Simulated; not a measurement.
PBE against CCSD(T) for GeH3, multiplicity 2. Each level is taken at its own relaxed geometries (where no basis is named, def2-TZVP; correlated levels with the program's default frozen cores; DFT functionals carry a dispersion term only where D3 is named; B3LYP without a tag has the VWN-RPA local term).

The structure compared is the lowest at CCSD(T) among those that both levels reach and that pass the checks made (modes over 15 cm⁻¹, clear bonding, no singlet with degenerate open orbitals and, where defined, T1 under 0.022 for singlets or 0.03 for open shells and <S²> within 0.1 of the pure value). Its geometry at PBE:

```xyz
4

Ge     0.0037    -0.0040     0.3593
H     -0.8554    -1.2014    -0.1242
H     -0.6157     1.3423    -0.0986
H      1.4673    -0.1369    -0.1365
```
Charge 0, spin multiplicity 2.

```
quantity                               B3LYP/6-31G*     HF  LDA/6-31G*    PBE  r2SCAN    MP2  CCSD(T)
-------------------------------------  ------------  -----  ----------  -----  ------  -----  -------
mean Ge–H bond (Å)                            1.551  1.536       1.550  1.551   1.535  1.526        ?
highest mode (cm⁻¹)                            2096   2222        2081   2078    2154   2235        ?
harmonic zero-point energy (kcal/mol)         12.36  13.31       12.10  12.15   12.58  13.10        ?
```

Question: Estimate the withheld CCSD(T) values from the levels shown.

Answer: 
- mean Ge–H bond (Å), CCSD(T): 1.536
- highest mode (cm⁻¹), CCSD(T): 2177
- harmonic zero-point energy (kcal/mol), CCSD(T): 12.76

PBE − CCSD(T): mean Ge–H bond (Å) +0.015; highest mode (cm⁻¹) -98; harmonic zero-point energy (kcal/mol) -0.61.

The ab initio and DFT runs are unrestricted. Only some starts were tried; other isomers or loose complexes may lie lower. Modes are matched by rank, not by symmetry. 

CCSD(T) is a level with limits of its own, so these are differences from it and not errors. Atoms up to krypton are treated without relativity. Differences are taken before rounding.
Like structures have the same bonds, angles within 12° and torsions within 30°; open shells and d-metal species must also agree within 0.045 Å and 12 % in the top mode, and such a diatomic may not be both longer by over 0.015 Å and stiffer by over 3 % at one level, to screen out the grossest mismatches of electronic state.
Bonds are judged by distance (1.2 times the sum of covalent radii, 1.32 for bridging hydrogen, 1.5 where pieces are held stiffly; atoms across a flat four-ring of two O, N, S or halogen bridges, and doubly bridged s-block atoms, are not joined).
